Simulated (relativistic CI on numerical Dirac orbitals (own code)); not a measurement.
Method of calculation: Dirac-Coulomb-Breit CI, separate exchange-only KLI orbitals for each configuration, model QED, valence Slater integrals scaled by 0.85, P86 correlation energy added to each configuration (own radial code, finite nucleus).

Configurations in the expansion (outside the closed core [Rn]): 5f7, 5f6 7s, 5f6 6d, 5f6 7p, 5f5 7s2, 5f6 8s, 5f6 8p, 5f6 9s. Levels of other configurations are missing.

Correlation outside the listed configurations is missing or only estimated: errors of thousands of cm⁻¹ between configurations and terms are usual at this charge. Rates and lifetimes follow the computed energies and can be off by large factors. The fine structure of a lone outer electron comes out too small, for d and f at times inverted, and misplaced configurations move strength between like terms.

Outline of the computed level scheme of Am III. Lowest level of each configuration: 5f7 8S°_7/2 at 0.0000 eV; 5f6 6d 8H_3/2 at 1.3817 eV; 5f6 7s 8F_1/2 at 1.8697 eV.

Rates of lines that live on the mixing of spin multiplicities can be off by large factors.

LS names give the leading component of a level, which can be under half, so a name can repeat, a term be missing and a line seem to break the LS rules.

Cost: the calculation behind this took 8.7 s of wall time on one thread (processor not recorded).
